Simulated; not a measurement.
Values are calculated unless marked as measured or tabulated.
Task: Isoelectronic series with 17 electrons, all held in the configuration [Ne] 3s2 3p5, which need not be the ground one along the series. Level of theory: Dirac Kohn-Sham, PBE, spin-unpolarised, spherical densities, finite nucleus; open shells are shared between the two j in proportion to 2j + 1; Fermi nuclear charge, rms radius of each element as measured or else 0.836 A^(1/3) + 0.57 fm (a radial shooting solver on a logarithmic mesh with Libxc functionals). Total energies (hartree) and orbital eigenvalues (hartree):

ion,E (hartree),3p3/2,3p1/2
Yb53+,-11248.9100,-185.8001,-195.8523
Ta56+,-12357.7467,-206.1145,-218.3975
Os59+,-13530.9675,-227.5288,-242.4340
Au62+,-14771.4003,-250.0537,-268.0294
Pb65+,-16082.0744,-273.7002,-295.2599
At68+,-17466.6014,-298.4801,-324.2119
Pa74+,-20473.3071,-351.4899,-387.6895

Estimate the row of Ra71+.

Result: E (hartree) -18928.5062; 3p3/2 -324.4059; 3p1/2 -354.9837.

Run times: 8 timed runs behind this needed 0.07 s of wall time each, on one thread (processor not recorded).
